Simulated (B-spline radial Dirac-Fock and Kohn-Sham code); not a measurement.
## Cross section and asymmetry of the 6p3/2 subshell of Fr⁺

System: francium as Fr⁺, 1s2 2s2 2p6 3s2 3p6 3d10 4s2 4p6 4d10 4f14 5s2 5p6 5d10 6s2 6p6. The computed 6p3/2 threshold is 19.83 eV; without correlation, outer thresholds are uncertain by 1 to 2 eV.

Method: independent-particle photoionisation in a Dirac-Hartree-Slater potential with a Latter tail, all multipoles, thresholds from Dirac-Fock ΔSCF. Computed with a radial B-spline solver. Interchannel coupling and autoionising resonances are not included, so magnitudes near threshold are approximate.

| kinetic energy (eV) | σ (Mb) | β |
| --- | --- | --- |
| 1.5 | 16.7 | 1.74 |
| 2.3 | 14.8 | 1.81 |
| 3.7 | 12.2 | 1.88 |
| 5.7 | 9.24 | 1.95 |
| 9.0 | 6.19 | 1.99 |
| 14.0 | 3.56 | 1.97 |
| 21.9 | 1.72 | 1.80 |
| 34.2 | 0.711 | 1.36 |
| 53.5 | 0.282 | 0.57 |
| 83.7 | 0.130 | -0.08 |
| 130.9 | 0.0700 | -0.25 |
| 204.6 | 0.0441 | -0.05 |
| 319.9 | 0.0268 | 0.40 |

The cross section shows no minimum in this range. It is largest at the lowest energy, 16.7 Mb. β ranges from -0.25 (at 130.9 eV) to 1.99.
